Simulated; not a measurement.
Consider the atomization: `[Cu][Br]` → Br• + Cu•.

Gas-phase electronic energies from the program, PBE0-D4/def2-TZVP geometries. CCSD(T)/CBS is the MP2 limit (def2-TZVPP, def2-QZVPP) plus CCSD(T) − MP2 in def2-TZVPP, frozen cores. No spin–orbit coupling; open shells (•) take unrestricted orbitals. Spin–orbit coupling would lower the free atoms: clearly for Br. For Br outer-core shells are correlated without core-valence functions, so the limit isn't a true one: a few kJ/mol of doubt a bond, and 10 to 20 or more in all where bonds break to atoms. Scalar relativity is left out up to krypton.

```tsv
species	CCSD(T)/CBS(def2) energy (Eh)
`[Cu][Br]`	-4212.85462
Br•	-2573.26688
Cu•	-1639.45547
```

(1) Work out ΔE.

Largest T1 diagnostic among the species: 0.022, so the coupled-cluster value is less sure than usual.

## Answers

(1) ΔE = (-2573.26688) + (-1639.45547) − (-4212.85462) = 0.13227 Eh = +3.60 eV.

In def2-TZVPP, CCSD(T) changes the Hartree–Fock value by +0.99 eV (the triples alone add +0.09 eV) and MP2 by +1.18 eV; breaking electron pairs costs correlation energy, which Hartree–Fock lacks. From PBE to PBE0 (25 % exact exchange), in def2-TZVPP and without D4, ΔE moves by −0.06 eV: exact exchange takes away binding that semilocal exchange gives to molecules. At CCSD(T), def2-SVP lies −0.34 eV from the extrapolated value and def2-TZVPP −0.24 eV: correlation converges slowly with the basis, and small sets miss more of it in the bonded molecule than in its fragments.

For atomizations the MP2-based limit and the directly extrapolated one differ by several kJ/mol either way, and by 10 to 25 for some Ge, Se and Sn compounds, so smaller differences from it don't rank the levels.

Wall times of runs on species here (2 atoms): PBE0-D4/def2-TZVPP single point, 1.6 s; PBE0-D4/def2-TZVP relaxation, 8.5 s; PBE0-D4/def2-TZVP vibrational analysis, 14 s. They ran on 2 threads of AMD EPYC 7R13. The hosts were shared, and the program was a development build.
